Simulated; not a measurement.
Mo+, 41 electrons, occupied as [Kr] 4d5.

Method: Dirac Kohn-Sham, PBE, spin-unpolarised, spherical densities, finite nucleus; open shells fill j = l - 1/2 first; Fermi nuclear charge, rms radius 4.4091 fm; computed with a radial shooting solver on a logarithmic mesh with Libxc functionals.

Energy parts (hartree):
part                       energy
total                 -4048.90755
kinetic                4198.29724
electron-nucleus      -9772.78978
Hartree                1649.14552
exchange-correlation   -123.56054

Orbitals (lengths in bohr, moments of r in powers of bohr; <r^-3> diverges for s and p1/2; r(90%) holds 90 % of the orbital's charge):
orbital,occ.,eigenvalue (hartree),r(90%),<r>,<r^-3>,small-component weight
1s1/2,2,-728.3382,0.0630,0.03517,-,2.35e-02
2s1/2,2,-103.0503,0.237,0.1534,-,4.81e-03
2p1/2,2,-94.81985,0.214,0.1308,-,4.82e-03
2p3/2,4,-90.90375,0.220,0.1353,2397,4.66e-03
3s1/2,2,-17.74131,0.634,0.4287,-,1.28e-03
3p1/2,2,-14.60915,0.640,0.4233,-,1.23e-03
3p3/2,4,-13.96444,0.656,0.4339,399.9,1.19e-03
3d3/2,4,-8.42810,0.661,0.4132,58.32,1.07e-03
3d5/2,6,-8.30605,0.666,0.4167,55.60,1.06e-03
4s1/2,2,-2.60791,1.62,1.109,-,2.87e-04
4p1/2,2,-1.72200,1.81,1.218,-,2.40e-04
4p3/2,4,-1.63117,1.86,1.250,56.37,2.30e-04
4d3/2,4,-0.38492,3.06,1.883,3.899,1.11e-04
4d5/2,1,-0.37705,3.10,1.906,3.673,1.09e-04
5s1/2,0,-0.36020,4.82,3.271,-,3.65e-05
5p1/2,0,-0.22086,6.13,4.127,-,2.26e-05
5p3/2,0,-0.21447,6.26,4.221,3.982,2.17e-05

The highest occupied level is 4d5/2 at -10.260 eV. Summed over all electrons, <r^2> = 39.25 bohr^2, which gives a Langevin (diamagnetic) susceptibility term of -31.1 x 10^-6 cm^3/mol. The electron density at the nucleus is 9.086e+04 e/bohr^3. The density falls to 0.001 e/bohr^3 at r = 4.00 bohr.

Time and hardware: the calculation behind this took 0.13 s of wall time on one thread (processor not recorded).
